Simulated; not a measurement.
`BB(C)F` + `C=C1C[SiH]1[SiH3]` → `B[SiH]1CC1=C` + `CB(F)[SiH3]`  (redistribution)

Program: an electronic-structure code. Geometries: PBE0-D4/def2-TZVP. ΔE: electronic, gas phase. CCSD(T)/CBS adds triple-zeta CCSD(T) − MP2 to the extrapolated MP2 energy (def2 sets, frozen cores). Functionals use def2-TZVPP.

CCSD(T)/CBS gives +0.15 eV.

Problem. Another level gave +0.08 eV. Which?
A. PBE0-D4/def2-TZVPP
B. ωB97X-V/def2-TZVPP
C. HF/def2-TZVPP
D. r2SCAN/def2-TZVPP

Solution. D. r2SCAN 0.08, ωB97X-V 0.19, PBE0-D4 0.13, HF/def2-TZVPP 0.28 eV.

Largest T1 diagnostic among the species: 0.016.

From PBE to PBE0 (25 % exact exchange), in def2-TZVPP and without D4, ΔE moves by +0.08 eV. In def2-TZVPP, CCSD(T) changes the Hartree–Fock value by −0.15 eV (the triples alone add −0.04 eV) and MP2 changes it by −0.13 eV.

CCSD(T)/CBS has its own doubt, a few kJ/mol and more with outer-core shells, so smaller differences from it don't rank the levels.

Wall times of runs on species here: PBE0-D4/def2-TZVP vibrational analysis (3 runs), 75 s to 2.4 min each. They ran on 2 to 4 threads of AMD EPYC 7B13 (where recorded). Some shared hosts; development build.
